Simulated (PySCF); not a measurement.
# Correlation energy of Ra⁺ (radium, charge +1)

[Rn] 6d1, 2D determinant (an excited configuration). All numbers are calculated (PySCF 2.14, scalar relativity by spin-free X2C-1e, in ANO-RCC-VTZP (9s8p5d3f2g, 97 functions)). Frozen: [Xe] 4f14 5d10; 9 electrons correlated.

| level | correlation energy (mhartree) |
| --- | --- |
| CCSD | -166.43 |
| (T) | -4.45 |
| CCSD(T) | -170.88 |

Diagnostics: T1 = 0.0064, D1 = 0.0190, largest double amplitude 0.028.

Q: Is a single reference adequate?

A: Yes, within this model without spin-orbit coupling: T1 lies below 0.03 and no double amplitude reaches 0.07.
